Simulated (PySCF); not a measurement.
Fractional electron number in Rn (radon, neutral)

The 6p beta orbital of [Rn] is emptied in steps (occupation f), with all orbitals relaxed, ending at [Xe] 4f14 5d10 6s2 6p5. Calculation: PySCF 2.14, in def2-TZVP with the def2 core potential (60 electrons) (6s5p3d2f, 50 functions); scalar relativity through the core potential. The exact energy is a straight line in f; departures are measured from the line between the end points of the same method.

```
   f  UHF (eV)  LDA (eV)  PBE (eV)  PBE0 (eV)  r2SCAN (eV)  LC-wPBE (eV)  BHandHLYP (eV)  wB97X (eV)  B3LYP (eV)  BLYP (eV)
   1     0.000     0.000     0.000      0.000        0.000         0.000           0.000       0.000       0.000      0.000
0.75     0.157    -0.757    -0.731     -0.514       -0.669        -0.014          -0.313      -0.096      -0.574     -0.746
 0.5     0.203    -1.014    -0.977     -0.685       -0.884        -0.018          -0.421      -0.143      -0.769     -0.999
0.25     0.148    -0.764    -0.734     -0.514       -0.660        -0.012          -0.319      -0.121      -0.579     -0.753
   0     0.000     0.000     0.000      0.000        0.000         0.000           0.000       0.000       0.000      0.000
```

| method | E(f=0) − E(f=1) (eV) | −ε at f=1 (eV) | −ε at f=0.5 (eV) |
| --- | --- | --- | --- |
| UHF | 10.763 | 11.627 | 10.739 |
| LDA | 11.923 | 7.909 | 11.905 |
| PBE | 11.616 | 7.728 | 11.608 |
| PBE0 | 11.672 | 8.937 | 11.672 |
| r2SCAN | 11.671 | 8.071 | 11.699 |
| LC-wPBE | 11.644 | 11.567 | 11.649 |
| BHandHLYP | 11.622 | 9.969 | 11.605 |
| wB97X | 11.618 | 11.147 | 11.553 |
| B3LYP | 11.729 | 8.680 | 11.716 |
| BLYP | 11.514 | 7.556 | 11.496 |

Orbital energy along the path (eV):

```tsv
f	UHF	LDA	PBE	PBE0	r2SCAN	LC-wPBE	BHandHLYP	wB97X	B3LYP	BLYP
1	-11.627	-7.909	-7.728	-8.937	-8.071	-11.567	-9.969	-11.147	-8.680	-7.556
0.75	-11.162	-9.889	-9.658	-10.301	-9.912	-11.608	-10.777	-11.324	-10.187	-9.510
0.5	-10.739	-11.905	-11.608	-11.672	-11.699	-11.649	-11.605	-11.553	-11.716	-11.496
0.25	-10.351	-13.949	-13.569	-13.042	-13.438	-11.684	-12.458	-11.874	-13.265	-13.509
0	-9.994	-16.009	-15.542	-14.415	-15.181	-11.703	-13.349	-12.358	-14.833	-15.546
```

Reference removal energy between the ground levels: 10.748 eV (measured; NIST Atomic Spectra Database, ionization energies). The calculation has no spin-orbit coupling. UHF lacks correlation.

Time and hardware: 10 timed runs behind this took 0.27 to 9.1 s of wall time each (median 4.6 s), on one thread of Arm Neoverse V2. The hosts were shared with other jobs, which can slow a run.
